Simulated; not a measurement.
FMg (SMILES [F][Mg]), doublet, at a GFN2-xTB geometry (such geometries of metal compounds can be far from the true shape) (the spin is typed, not shown lowest).

Input for the program:
Input:
```yaml
crystal:
  periodic: [false, false, false]
  atoms:
    - {symbol: Mg, position_ang: [-0.00000000, -0.00000000, -0.74164751]}
    - {symbol: F, position_ang: [0.00000000, 0.00000000, 0.98886335]}
basis:
  gaussian:
    orbitals: cc-pVDZ
hamiltonian:
  xc: blyp
magnetization: {spin_polarized: true, initial_magnetization: 1}
```

**Question.** Predict the <S^2> from BLYP/cc-pVDZ.

**Answer.** 0.750

**Question.** Estimate the number of basis functions that BLYP/cc-pVDZ returns for this input.

**Answer.** 32

**Question.** What is the computed total energy (BLYP/cc-pVDZ)?

**Answer.** -299.9527 Eh
